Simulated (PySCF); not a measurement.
From one molecule to another.

First species: C5H9OS (charge +1).
Atom-mapped SMILES: `[CH3:1][CH+:2]/[CH:3]=[CH:4]/[S@:5]([CH3:6])=[O:7]` (hydrogens: H8, H9, H10 on C1; H11 on C2; H12 on C3; H13 on C4; H14, H15, H16 on C6)

Structure used (GFN2-xTB), in Å, numbered top down from 1:
```xyz
16
C5H9OS angstrom
C     -3.0868    0.1817    0.2639
C     -1.7494    0.2714    0.8120
C     -0.6398   -0.3245    0.2437
C      0.6477   -0.1235    0.6832
S      1.9750   -1.0784    0.0271
C      3.1379    0.2902   -0.4034
O      1.5331   -1.7096   -1.1918
H     -3.7713   -0.1973    1.0310
H     -3.4737    1.1853    0.0553
H     -3.1456   -0.4342   -0.6294
H     -1.6164    0.8658    1.7097
H     -0.7653   -0.9362   -0.6438
H      0.8641    0.4353    1.5827
H      4.0428   -0.1811   -0.7760
H      3.3489    0.8628    0.4916
H      2.6911    0.9013   -1.1807
```

Second species: C3H9FSSi2.
InChI=1S/C3H9FSSi2/c4-3(1-6)5-2-7-3/h1-2,7H2,6H3/t3-/m0/s1

Levels: B3LYP/def2-SVPD for HOMO energy, LUMO energy, HOMO–LUMO gap, static isotropic polarisability and electronic spatial extent ⟨r²⟩ about the centre of nuclear charge; TDDFT B3LYP/def2-SVPD for lowest singlet excitation; TDA B3LYP/def2-SVPD for lowest triplet excitation (Tamm–Dancoff); GFN2-xTB for rotational constant A and rotational constant C. Geometries: GFN2-xTB. Each structure is a single optimised conformer of the isolated species, non-relativistic unless stated. Electronic properties by PySCF.

The conformers computed, where there is a choice (atom-mapped SMILES and torsion angles):
- `[CH3:1][CH+:2]/[CH:3]=[CH:4]/[S@:5]([CH3:6])=[O:7]`: C1–C2–C3–C4 173°, C3–C4–S5–C6 130°
- `[F:1][C@:2]1([CH2:3][SiH3:4])[SiH2:5][CH2:6][S:7]1`: F1–C2–C3–Si4 -55°

Values for the first species:

```
HOMO energy                                                       : -11.70 eV
LUMO energy                                                       : -9.01 eV
HOMO–LUMO gap                                                     : 2.69 eV
Lowest singlet excitation                                         : 2.49 eV
Lowest triplet excitation (Tamm–Dancoff)                          : 1.18 eV
Static isotropic polarisability                                   : 104.8 au
Electronic spatial extent ⟨r²⟩ about the centre of nuclear charge : 1312 bohr²
Rotational constant A                                             : 5.760 GHz
Rotational constant C                                             : 0.879 GHz
```

(1) Estimate the same properties for the second species, and the change in each.

Answers

(1) 
```json
{"property": "HOMO energy", "first": "-11.70 eV", "second": "-6.57 eV", "second less first": "+5.13 eV"}
{"property": "LUMO energy", "first": "-9.01 eV", "second": "-1.06 eV", "second less first": "+7.95 eV"}
{"property": "HOMO–LUMO gap", "first": "2.69 eV", "second": "5.51 eV", "second less first": "+2.82 eV"}
{"property": "lowest singlet excitation", "first": "2.49 eV", "second": "4.38 eV", "second less first": "+1.89 eV"}
{"property": "lowest triplet excitation (Tamm–Dancoff)", "first": "1.18 eV", "second": "4.07 eV", "second less first": "+2.89 eV"}
{"property": "static isotropic polarisability", "first": "104.8 au", "second": "109.3 au", "second less first": "+4.5 au"}
{"property": "electronic spatial extent ⟨r²⟩ about the centre of nuclear charge", "first": "1312 bohr²", "second": "1461 bohr²", "second less first": "+149 bohr²"}
{"property": "rotational constant A", "first": "5.760 GHz", "second": "2.547 GHz", "second less first": "-3.213 GHz"}
{"property": "rotational constant C", "first": "0.879 GHz", "second": "0.850 GHz", "second less first": "-0.029 GHz"}
```

On the first: S1 lies 0.20 eV below the HOMO–LUMO gap; its leading configuration is HOMO→LUMO, weight 0.95. 2 of the 8 computed singlets lie in the visible range (750 to 380 nm, 1.65 to 3.26 eV), with an oscillator strength of 0.168 in sum.

On the second: The principal polarisabilities are 90.3, 108.8 and 128.8 au; their mean is the isotropic value. The 8 singlets span 4.38 to 6.61 eV, and their oscillator strengths add up to 0.09.

Timing: of two timed runs behind this (TDDFT B3LYP/def2-SVPD; inputs of 16 atoms), the shorter took 52 s of wall time and the longer 56 s, on one thread of Intel Xeon (where recorded). Some hosts were shared, so the times are rough.
